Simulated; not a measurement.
Computed with an electronic-structure code on PBE0-D4/def2-TZVP structures; ΔE is electronic, products minus reactants. CCSD(T)/CBS adds triple-zeta CCSD(T) − MP2 to the extrapolated MP2 energy (def2 sets, frozen cores). This one scheme is used for every species. DFT in def2-TZVPP. B3LYP here is the variant with VWN-RPA as its local correlation; programs differ in this. Each species was taken in one conformer, which may not be the lowest.

`BB1BO1` + `C=C([SiH3])S` → `BSC(=C)[SiH3]` + `B1BO1`  (cleavage of the B–B bond)

```json
{"level": "r2SCAN-D4", "ΔE (kJ/mol)": "-97.6", "difference from CCSD(T)/CBS": "9.7"}
{"level": "PBE0-D4", "ΔE (kJ/mol)": "-100.2", "difference from CCSD(T)/CBS": "7.1"}
{"level": "B3LYP-D4", "ΔE (kJ/mol)": "-98.7", "difference from CCSD(T)/CBS": "8.6"}
{"level": "ωB97M-V", "ΔE (kJ/mol)": "-105.1", "difference from CCSD(T)/CBS": "2.2"}
{"level": "B2PLYP", "ΔE (kJ/mol)": "-102.3", "difference from CCSD(T)/CBS": "5.0"}
{"level": "PBE", "ΔE (kJ/mol)": "-91.8", "difference from CCSD(T)/CBS": "15.5"}
{"level": "r2SCAN", "ΔE (kJ/mol)": "-96.6", "difference from CCSD(T)/CBS": "10.7"}
{"level": "PBE0", "ΔE (kJ/mol)": "-97.0", "difference from CCSD(T)/CBS": "10.3"}
{"level": "HF/def2-TZVPP", "ΔE (kJ/mol)": "-95.1", "difference from CCSD(T)/CBS": "12.2"}
{"level": "MP2/def2-TZVPP", "ΔE (kJ/mol)": "-115.9", "difference from CCSD(T)/CBS": "-8.6"}
{"level": "SCS-MP2/def2-TZVPP", "ΔE (kJ/mol)": "-110.7", "difference from CCSD(T)/CBS": "-3.4"}
{"level": "CCSD/def2-TZVPP", "ΔE (kJ/mol)": "-103.3", "difference from CCSD(T)/CBS": "4.0"}
{"level": "MP2/def2-QZVPP", "ΔE (kJ/mol)": "-115.9", "difference from CCSD(T)/CBS": "-8.6"}
{"level": "SCS-MP2/def2-QZVPP", "ΔE (kJ/mol)": "-110.6", "difference from CCSD(T)/CBS": "-3.3"}
{"level": "MP2/CBS(def2)", "ΔE (kJ/mol)": "-116.1", "difference from CCSD(T)/CBS": "-8.8"}
{"level": "CCSD/CBS(def2)", "ΔE (kJ/mol)": "-103.5", "difference from CCSD(T)/CBS": "3.8"}
{"level": "CCSD(T)/CBS", "ΔE (kJ/mol)": "-107.3", "difference from CCSD(T)/CBS": "0"}
```

Largest T1 diagnostic among the species: 0.017.

From PBE to PBE0 (25 % exact exchange), in def2-TZVPP and without D4, ΔE moves by −5.2 kJ/mol. In def2-TZVPP, CCSD(T) changes the Hartree–Fock value by −11.9 kJ/mol (the triples alone add −3.8 kJ/mol) and MP2 changes it by −20.7 kJ/mol. The D4 term adds −5.8 kJ/mol with B3LYP and −3.2 kJ/mol with PBE0; it sums over pairs of atoms, weighted by their polarisabilities, and B3LYP, whose exchange is more repulsive, gets the larger term.

CCSD(T)/CBS has its own doubt, a few kJ/mol and more with outer-core shells, so smaller differences from it don't rank the levels.

Wall times of runs on species here (5 to 12 atoms): PBE0-D4/def2-TZVPP single point (4 runs), 0.8 to 4.2 s each; r2SCAN-D4/def2-TZVPP single point (4 runs), 1.6 to 7.5 s each; wB97M-V/def2-TZVPP single point (4 runs), 3.5 to 17 s each; PBE0-D4/def2-TZVP relaxation (4 runs), 4.3 to 37 s each; MP2/def2-QZVPP single point (3 runs), 11 to 37 s each; CCSD(T)/def2-TZVPP single point (4 runs), 2.6 s to 3.3 min each. They ran on 2 to 4 threads of Arm Neoverse V1 or Arm Neoverse V2. The hosts were shared, and the program was a development build.
